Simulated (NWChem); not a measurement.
```tsv
	SMILES	formula	geometry optimised at
A	[CH3][Sn]([OH])([Cl])[Cl]	CH4Cl2OSn	PBE0/def2-SVP
B	[SiH3][O][InH2]	InSiH5O	PBE0/def2-SVP
C	[NH]=[Zr]([NH2])[Cl]	ZrN2H3Cl	PBE0/def2-SVP
D	Br[SeH]	HSeBr	PBE0-D3(BJ)/def2-TZVP
```

### Question
Rank by dipole moment, lowest first, as NWChem gives it at MN15/def2-SVP; def2 core potentials past Kr. Flexible species stand in one conformer each, which need not be the lowest.

### Answer
D (1.27 D), A (2.13 D), B (2.71 D), C (3.39 D)
